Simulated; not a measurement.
Reaction (formal exchange of groups at a B–N bond): `NB[SiH2][SeH]` + acetylene → `C#CB[SiH2][SeH]` + NH₃

Isolated molecules relaxed with PBE0-D4/def2-TZVP; ΔE leaves out vibrations. CCSD(T)/CBS adds triple-zeta CCSD(T) − MP2 to the extrapolated MP2 energy (def2 sets, frozen cores). This one scheme is used for every species. DFT in def2-TZVPP. For Se outer-core shells are correlated without core-valence functions, which leaves a few kJ/mol of doubt a bond. Scalar relativity is left out up to krypton. Each species was taken in one conformer, which may not be the lowest. Close contacts that the SMILES don't draw, and that count in the energies: Se···B 2.28 Å in `C#CB[SiH2][SeH]`.

Problem. Is it downhill or uphill in electronic energy at CCSD(T)/CBS, and by how much? (Estimate.)

Solution. The program gave: Uphill: ΔE = +20.0 kcal/mol.

Problem. What do these levels give: B2PLYP, PBE, r2SCAN, PBE0, CCSD/def2-TZVPP, SCS-MP2/def2-QZVPP? (An estimate is asked.)

Solution. The calculation gave: B2PLYP 21.1, PBE 15.9, r2SCAN 17.3, PBE0 17.9, CCSD/def2-TZVPP 22.0, SCS-MP2/def2-QZVPP 20.2 kcal/mol.

Largest T1 diagnostic among the species: 0.013.

The D4 term adds −1.8 kcal/mol with B3LYP and −0.9 kcal/mol with PBE0; it sums over pairs of atoms, weighted by their polarisabilities, and B3LYP, whose exchange is more repulsive, gets the larger term. From PBE to PBE0 (25 % exact exchange), in def2-TZVPP and without D4, ΔE moves by +2.0 kcal/mol.

B3LYP here is the variant with VWN-RPA as its local correlation; programs differ in this.

Wall-clock times of runs on species here (4 to 10 atoms): PBE0-D4/def2-TZVPP single point (4 runs), 0.4 to 4.1 s each on 2 to 4 threads; CCSD(T)/def2-QZVPP single point (2 runs), 10 s each on 2 threads; PBE0-D4/def2-TZVP relaxation (4 runs), 2.4 to 55 s each on 2 to 4 threads; CCSD(T)/def2-TZVPP single point (4 runs), 1.1 s to 3.4 min each on 2 to 4 threads. They ran on AMD EPYC 7R13 or Arm Neoverse V1 (where recorded). Some hosts were shared with other jobs. The program was a development build.
